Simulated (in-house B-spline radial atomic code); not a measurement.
RPA and G0W0 for Mt III (Mt2+), [Rn] 5f14 6d5 7s2, highest spin, as one setting changes: the radius of a hard wall (bohr). Start: PBE0. A dash marks a level of low quasi-particle weight. Computed with a B-spline radial code for spherical atoms: all electrons, scalar-relativistic (spin-free one-electron X2C), finite nucleus, each spin shell either full or empty, empty states to l = 9 with an (l + 1/2)⁻⁴ tail; G0W0 by contour deformation at full frequency.

The configuration is carried over from the isoelectronic series.

Without the two-electron picture change, the correlation of inner shells comes somewhat too large for so heavy an element.

```json
{"radius of a hard wall (bohr)": "3.5", "mean-field level (eV)": "-16.804", "G0W0 level (eV)": "7s down -21.143", "RPA correlation (Eh)": "-10.363"}
{"radius of a hard wall (bohr)": "4", "mean-field level (eV)": "?", "G0W0 level (eV)": "?", "RPA correlation (Eh)": "?"}
{"radius of a hard wall (bohr)": "5", "mean-field level (eV)": "-24.104", "G0W0 level (eV)": "7s down -27.843", "RPA correlation (Eh)": "-10.308"}
{"radius of a hard wall (bohr)": "6", "mean-field level (eV)": "-24.647", "G0W0 level (eV)": "7s down -28.243", "RPA correlation (Eh)": "-10.301"}
{"radius of a hard wall (bohr)": "8", "mean-field level (eV)": "?", "G0W0 level (eV)": "?", "RPA correlation (Eh)": "?"}
{"radius of a hard wall (bohr)": "12", "mean-field level (eV)": "-24.753", "G0W0 level (eV)": "7s down -28.289", "RPA correlation (Eh)": "-10.294"}
```

Task: What belongs in the row for 8?

Result: mean-field level (eV): -24.751; G0W0 level (eV): 7s down -28.291; RPA correlation (Eh): -10.297.

Task: What belongs in the row for 4?

Result: mean-field level (eV): -21.255; G0W0 level (eV): 7s down -25.352; RPA correlation (Eh): -10.327.

Run times: 6 timed runs behind this took 21 to 27 s of wall time each (median 22 s), on one thread (processor not recorded).
